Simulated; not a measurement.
Reactions of CH4NOSb, SMILES `O=C[NH][SbH2]`.

Calculated with an electronic-structure code (gas phase, PBE0-D4/def2-TZVP geometries, no zero-point term in ΔE). CCSD(T)/CBS is the MP2 limit (def2-TZVPP, def2-QZVPP) plus CCSD(T) − MP2 in def2-TZVPP, frozen cores. This one scheme is used for every species. DFT in def2-TZVPP. def2 core potentials past Kr. For Sb outer-core shells are correlated without core-valence functions, which leaves a few kJ/mol of doubt a bond. One conformer a species, not always the lowest.

```
                                                              reaction  PBE-D4 (kJ/mol)
              `O=C[NH][SbH2]` + silanol → `O=CO[SiH3]` + `[NH2][SbH2]`               37
                         `O=C[NH][SbH2]` + H₂O → `[OH][SbH2]` + `NC=O`                4
   `O=C[NH][SbH2]` + `NBC(N)[SiH3]` → `N[CH]([SiH3])[SbH2]` + `NBNC=O`              -47
                   `O=C[NH][SbH2]` + `CCS` → `C[CH](S)[SbH2]` + `NC=O`               26
             `O=C[NH][SbH2]` + `N[SiH3]` → `[SiH3][NH][SbH2]` + `NC=O`               10
         `O=C[NH][SbH2]` + `CC1CO1` → `C[C@H]1O[C@@H]1[SbH2]` + `NC=O`               24
                  `O=C[NH][SbH2]` + `C=NCO` → `C=NC[O][SbH2]` + `NC=O`               -5
`O=C[NH][SbH2]` + `C=COB(O)O` → `O[B-]1(O)OC=CC=[O+]1` + `[NH2][SbH2]`               38
```

Problem. Give the CCSD(T)/CBS values in the same order. (Estimate.)

Solution. Computed: 33, 10, -52, 24, 9, 27, -3, 47 kJ/mol.

Largest T1 diagnostic: 0.017, for `O[B-]1(O)OC=CC=[O+]1`.

Wall-clock times of runs on species here (3 to 14 atoms): PBE-D4/def2-TZVPP single point (20 runs), 0.25 to 5.5 s each on 2 to 4 threads, plus one NVIDIA H100 GPU for one of the runs; CCSD(T)/def2-TZVPP single point (20 runs), 0.3 s to 6.9 min each on 2 to 4 threads, plus one NVIDIA H100 GPU for one of the runs. They ran on various AMD EPYC, Arm Neoverse and Intel Xeon processors (where recorded). Some hosts and some GPUs were shared, so the times are rough. The program was a development build.
